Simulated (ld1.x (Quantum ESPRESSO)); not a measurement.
## Configuration tests for plutonium (Pu) (TM)

Pu (Z = 94), norm-conserving Troullier–Martins (Kleinman–Bylander form), made with ld1.x (Quantum ESPRESSO) 7.5 (PBEsol, non-relativistic). Core [Xe] 4f14, reference 5d10 5f6 6s2 6p6 6d0 7s1.5 7p0 (charge +0.5). Waves: 6s (bound): rc 1.75 bohr; 6p (bound): rc 2.98 bohr; 5d (bound): rc 0.85 bohr; 5f (bound): rc 1.15 bohr. Local part: all-electron potential smoothed inside 0.70 bohr (lloc = -2). Core correction: none.

Occupied shells without a wave of their own: 7s. They enter only through the test configuration that unscreens the potential.

Energies are relative to the spin-unpolarised reference configuration 5d10 5f6 6s2 6p6 6d0 7s1.5 7p0; without spin polarisation the order of configurations can differ from experiment. Not all tests gave a result: 3 of 7 tests not solved or not reliable (1 of them converged, to errors over 20 eV).

Task: Give the all-electron excitation energy and the error of the potential for: 5d10 5f6 6s2 6p6 6d0 7s1 7p0; 5d10 5f6 6s2 6p6 6d0 7s0 7p0; 5d10 5f5 6s2 6p6 6d1 7s1 7p0; 5d10 5f7 6s2 6p6 6d0 7s0 7p0.

Result:

| valence configuration | charge | ΔE all-electron (eV) | error AE − PS (meV) |
| --- | --- | --- | --- |
| 5d10 5f6 6s2 6p6 6d0 7s1 7p0 | +1 | 3.212 | +5.8 |
| 5d10 5f6 6s2 6p6 6d0 7s0 7p0 | +2 | 13.027 | +23 |
| 5d10 5f5 6s2 6p6 6d1 7s1 7p0 | +1 | 10.713 | +312 |
| 5d10 5f7 6s2 6p6 6d0 7s0 7p0 | +1 | -0.894 | +82 |

Levels in the configuration 5d10 5f7 6s2 6p6 6d0 7s0 7p0:

```json
{"level": "5d", "all-electron (eV)": "-109.172", "pseudo (eV)": "-109.303"}
{"level": "5f", "all-electron (eV)": "-7.745", "pseudo (eV)": "-7.860"}
{"level": "6s", "all-electron (eV)": "-35.578", "pseudo (eV)": "-35.675"}
{"level": "6p", "all-electron (eV)": "-22.064", "pseudo (eV)": "-22.056"}
```

ld1.x printed “convergence not achieved” for 4 of the counted tests; their residual had stalled under 1e-8, short of the target of 1e-14. The 7s level has no wave, so the channel is fitted at the deeper level alone: the likely source of the large errors.

Note: ghost states, extra bound levels that the all-electron valence spectrum of the same l lacks: s at -721.0 eV, p at -376.6 eV, s at -101.1 eV. A true bound ghost makes a file unfit for plane-wave use.

Cost: the run behind this took 12 s of wall time on one thread (processor not recorded).
